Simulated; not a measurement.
Consider the cleavage of the Ga–B bond: `C[BH][Ga]([CH3])[F]` + H–F → `[CH3][Ga]([F])[F]` + `BC`.

Computed with an electronic-structure code on PBE0-D4/def2-TZVP structures; ΔE is electronic, products minus reactants. CCSD(T)/CBS adds triple-zeta CCSD(T) − MP2 to the extrapolated MP2 energy (def2 sets, frozen cores). This one scheme is used for every species. For Ga outer-core shells are correlated without core-valence functions, which leaves a few kJ/mol of doubt a bond. Scalar relativity is left out up to krypton. One conformer a species, not always the lowest.

```json
{"species": "`C[BH][Ga]([CH3])[F]`", "MP2/def2-TZVPP energy (Eh)": "-2128.23000"}
{"species": "H–F", "MP2/def2-TZVPP energy (Eh)": "-100.33585"}
{"species": "`[CH3][Ga]([F])[F]`", "MP2/def2-TZVPP energy (Eh)": "-2162.85238"}
{"species": "`BC`", "MP2/def2-TZVPP energy (Eh)": "-65.75548"}
```

(1) Work out ΔE.

Largest T1 diagnostic among the species: 0.014.

Results:

(1) ΔE = (-2162.85238) + (-65.75548) − (-2128.23000) − (-100.33585) = -0.04201 Eh = -110.3 kJ/mol. CCSD(T)/CBS gives -98.8 kJ/mol.

The D4 term adds +7.1 kJ/mol with B3LYP and +4.1 kJ/mol with PBE0; it sums over pairs of atoms, weighted by their polarisabilities, and B3LYP, whose exchange is more repulsive, gets the larger term. In def2-TZVPP, CCSD(T) changes the Hartree–Fock value by +29.6 kJ/mol (the triples alone add +2.4 kJ/mol) and MP2 changes it by +25.5 kJ/mol.

B3LYP here is the variant with VWN-RPA as its local correlation; programs differ in this.

Wall times of runs on species here (2 to 12 atoms): PBE0-D4/def2-TZVPP single point (4 runs), 0.15 to 4.1 s each; PBE0-D4/def2-TZVP relaxation (4 runs), 0.76 to 92 s each; PBE0-D4/def2-TZVP vibrational analysis (3 runs), 1.2 to 89 s each; CCSD(T)/def2-TZVPP single point (4 runs), 0.25 s to 6.2 min each. They ran on 2 to 4 threads of Arm Neoverse V1 (where recorded). Some hosts were shared, so the times are rough. The program was a development build.
